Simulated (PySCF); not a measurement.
Compound: [W(OH)(CO)5]-, C5HO6W (charge -1 and singlet state).
Bonds: W1–O2, W1–C4, W1–C6, W1–C8, W1–C10, W1–C12, C4–O5, C6–O7, C8–O9, C10–O11, C12–O13. Hydrogens: H3 on O2.

The closed-shell ground state was solved at several levels (PySCF, density fitting, gas phase). Geometry: PBE0-D3(BJ)/def2-SVP; no solvent, vibrations or thermal averaging. Atoms past krypton carry effective core potentials; spin–orbit coupling is left out. The geometry's basis has no diffuse functions, a weakness for an anion. No diffuse functions stand in pcSseg-1 (def2-TZVP on W), which bears on an anion's orbital energies.

```json
{"level": "PBE0/def2-SVPD", "basis functions": "281", "total energy (Eh)": "-708.6131", "HOMO (eV)": "-1.56", "LUMO (eV)": "1.92", "gap (eV)": "3.48"}
{"level": "B3LYP/pcSseg-1 (def2-TZVP on W)", "basis functions": "232", "total energy (Eh)": "-709.7697", "HOMO (eV)": "-1.10", "LUMO (eV)": "1.98", "gap (eV)": "3.08"}
```

(1) What might PBE0/pcSseg-1 (def2-TZVP on W) (232 basis functions) give for the same quantities?

(2) Over all these levels, which gives the widest orbital gap and which the narrowest?

## Answers

(1) Total energy -709.0276 Eh, HOMO -1.29 eV, LUMO 2.16 eV, gap 3.45 eV.

(2) PBE0/def2-SVPD (global hybrid, 25 % exact exchange) has the widest, 3.48 eV, and B3LYP/pcSseg-1 (def2-TZVP on W) (global hybrid, 20 % exact exchange) the narrowest, 3.08 eV. Functional and basis both differ between the two, so the spread mixes both effects.

Wall-clock times with 13 atoms in the input: B3LYP/pcSseg-1 W:def2-TZVP NMR shielding, 36 s; PBE0/pcSseg-1 W:def2-TZVP NMR shielding, 53 s; TDDFT PBE0/def2-SVPD, 82 s. They ran on one thread of Intel Xeon 6975P-C. This isn't a like-for-like benchmark. The hosts were shared, so the times are rough.
